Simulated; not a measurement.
Consider the redistribution: `C[Se][SiH3]` + `[OH][Al]([F])[F]` → `C[Se][Al]([F])[F]` + `O[SiH3]`.

Isolated molecules relaxed with PBE0-D4/def2-TZVP; ΔE leaves out vibrations. CCSD(T)/CBS is the MP2 limit (def2-TZVPP, def2-QZVPP) plus CCSD(T) − MP2 in def2-TZVPP, frozen cores. Functionals use def2-TZVPP. For Se outer-core shells are correlated without core-valence functions, which leaves a few kJ/mol of doubt a bond. Scalar relativity is left out up to krypton. Each species was taken in one conformer, which may not be the lowest.

`C[Se][SiH3]`:

```xyz
9

C     1.524    0.466   -0.170
Se   -0.178    1.424   -0.029
Si   -1.493   -0.411    0.165
H     1.707   -0.112    0.734
H     2.296    1.226   -0.278
H     1.524   -0.179   -1.046
H    -2.887    0.083    0.293
H    -1.124   -1.210    1.363
H    -1.371   -1.287   -1.031
```

`[OH][Al]([F])[F]`:

Z-matrix (Å, degrees):
```
Al
O 1 1.674
F 1 1.638 2 122.4
F 1 1.633 2 119.1 3 180.0
H 2 0.955 1 123.7 3 -0.0
```

`C[Se][Al]([F])[F]`:

Z-matrix (Å, degrees):
```
C
Se 1 1.970
H 1 1.087 2 107.6
H 1 1.087 2 107.8 3 -119.0
H 1 1.087 2 111.0 3 120.4
Al 2 2.275 1 97.6 3 -122.5
F 6 1.643 2 120.0 1 0.3
F 6 1.638 2 121.3 1 -179.8
```

`O[SiH3]`:

```xyz
6

O     0.554    1.152    0.096
Si   -0.157   -0.334    0.142
H     0.723    1.541   -0.762
H    -1.499   -0.321   -0.504
H    -0.292   -0.676    1.576
H     0.671   -1.361   -0.548
```

```tsv
level	ΔE (kJ/mol)	difference from CCSD(T)/CBS
revPBE-D4	-0.2	4.2
r2SCANh-D4	-4.8	-0.4
CAM-B3LYP-D4	-7.0	-2.6
PBE-QIDH	-4.7	-0.3
revPBE	-2.8	1.6
BLYP	-5.4	-1.0
r2SCAN	-4.7	-0.3
PBE0	-5.1	-0.7
r2SCANh	-5.0	-0.6
LC-ωPBE	-4.0	0.4
HF/def2-SVP	-8.7	-4.3
CCSD/def2-SVP	-1.0	3.4
CCSD(T)/def2-SVP	-1.2	3.2
SCS-MP2/def2-TZVPP	-4.2	0.2
CCSD(T)/def2-TZVPP	-3.9	0.5
HF/def2-QZVPP	-13.9	-9.5
CCSD(T)/CBS	-4.4	0
```

Largest T1 diagnostic among the species: 0.013.

In def2-TZVPP, CCSD(T) changes the Hartree–Fock value by +10.1 kJ/mol (the triples alone add +0.5 kJ/mol) and MP2 changes it by +12.1 kJ/mol. At CCSD(T), def2-SVP lies +3.2 kJ/mol from the extrapolated value and def2-TZVPP +0.5 kJ/mol.

CCSD(T)/CBS has its own doubt, a few kJ/mol and more with outer-core shells, so smaller differences from it don't rank the levels.

Wall-clock times of runs on species here (5 to 9 atoms): revPBE-D4/def2-TZVPP single point (4 runs), 0.8 to 4.4 s each on 2 to 4 threads; PBE0-D4/def2-TZVPP single point (4 runs), 1 to 7 s each on 2 to 4 threads; CAM-B3LYP-D4/def2-TZVPP single point (4 runs), 1.1 to 7.5 s each on 2 to 4 threads; CCSD(T)/def2-SVP single point (4 runs), 0.4 to 8 s each on 2 to 4 threads; PBE0-D4/def2-TZVP relaxation (4 runs), 6 to 36 s each on 2 to 4 threads; CCSD(T)/def2-TZVPP single point (4 runs), 3.8 s to 2.9 min each on 2 to 4 threads, plus one NVIDIA H100 GPU for one of the runs. They ran on AMD EPYC 7R13 or Arm Neoverse V1 (where recorded). Some hosts and some GPUs were shared, so the times are rough. The program was a development build.
